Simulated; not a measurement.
Results of a calculation; reference values are marked as such.
All-electron atom: Tm in [Kr] 4d10 4f13 5s2 5p4 6s2 5d2 (not the ground configuration). Level of theory: scalar-relativistic Kohn-Sham, LDA (Slater exchange, Perdew-Wang correlation), spin-polarised, spherical densities, finite nucleus; open shells are filled with parallel spins first (spin-orbit coupling, left out, can overturn this in heavy ions); Fermi nuclear charge, rms radius 5.2256 fm (a radial shooting solver on a logarithmic mesh with Libxc functionals).

Normalised radial functions P(r) = r R(r), r in bohr:

| r | 5p up | 5d up |
|---|---|---|
| 0.002146 | 0.0045 | 0.0000 |
| 0.002518 | 0.0059 | 0.0000 |
| 0.002932 | 0.0076 | 0.0001 |
| 0.003413 | 0.0098 | 0.0001 |
| 0.003973 | 0.0126 | 0.0001 |
| 0.004662 | 0.0165 | 0.0002 |
| 0.005428 | 0.0211 | 0.0003 |
| 0.006319 | 0.0270 | 0.0004 |
| 0.007415 | 0.0348 | 0.0006 |
| 0.008633 | 0.0440 | 0.0010 |
| 0.01005 | 0.0554 | 0.0015 |
| 0.01179 | 0.0699 | 0.0022 |
| 0.01373 | 0.0865 | 0.0033 |
| 0.01598 | 0.1057 | 0.0049 |
| 0.01876 | 0.1286 | 0.0073 |
| 0.02184 | 0.1522 | 0.0107 |
| 0.02542 | 0.1764 | 0.0153 |
| 0.02983 | 0.2003 | 0.0222 |
| 0.03473 | 0.2184 | 0.0311 |
| 0.04043 | 0.2281 | 0.0428 |
| 0.04744 | 0.2238 | 0.0588 |
| 0.05523 | 0.2008 | 0.0775 |
| 0.0643 | 0.1552 | 0.0994 |
| 0.07546 | 0.0808 | 0.1247 |
| 0.08784 | -0.0122 | 0.1485 |
| 0.1023 | -0.1181 | 0.1685 |
| 0.119 | -0.2208 | 0.1797 |
| 0.1397 | -0.3012 | 0.1756 |
| 0.1626 | -0.3260 | 0.1509 |
| 0.1893 | -0.2807 | 0.1024 |
| 0.2222 | -0.1509 | 0.0264 |
| 0.2587 | 0.0339 | -0.0625 |
| 0.3011 | 0.2392 | -0.1542 |
| 0.3534 | 0.4161 | -0.2339 |
| 0.4114 | 0.4884 | -0.2740 |
| 0.4789 | 0.4305 | -0.2648 |
| 0.562 | 0.2280 | -0.1967 |
| 0.6543 | -0.0616 | -0.0825 |
| 0.7617 | -0.3845 | 0.0653 |
| 0.8939 | -0.6873 | 0.2357 |
| 1.041 | -0.8838 | 0.3905 |
| 1.211 | -0.9629 | 0.5205 |
| 1.422 | -0.9210 | 0.6164 |
| 1.655 | -0.7902 | 0.6623 |
| 1.927 | -0.6121 | 0.6644 |
| 2.261 | -0.4191 | 0.6258 |
| 2.632 | -0.2623 | 0.5601 |
| 3.064 | -0.1465 | 0.4767 |
| 3.567 | -0.0722 | 0.3855 |
| 4.186 | -0.0295 | 0.2905 |
| 4.873 | -0.0106 | 0.2085 |
| 5.673 | -0.0032 | 0.1395 |
| 6.658 | -0.0007 | 0.0837 |
| 7.751 | -0.0001 | 0.0469 |
| 9.023 | 0.0000 | 0.0236 |
| 10.59 | 0.0000 | 0.0101 |
| 12.33 | 0.0000 | 0.0039 |

5p up: eigenvalue -32.918 eV, 3 radial nodes at r = 0.0862, 0.252, 0.635 bohr, <r> = 1.44 bohr, 90 % of the charge inside 2.11 bohr. 5d up: eigenvalue -3.688 eV, 2 radial nodes at r = 0.233, 0.714 bohr, <r> = 2.49 bohr, 90 % of the charge inside 4.02 bohr.

The calculation behind this took 0.29 s of wall time on one thread (processor not recorded).
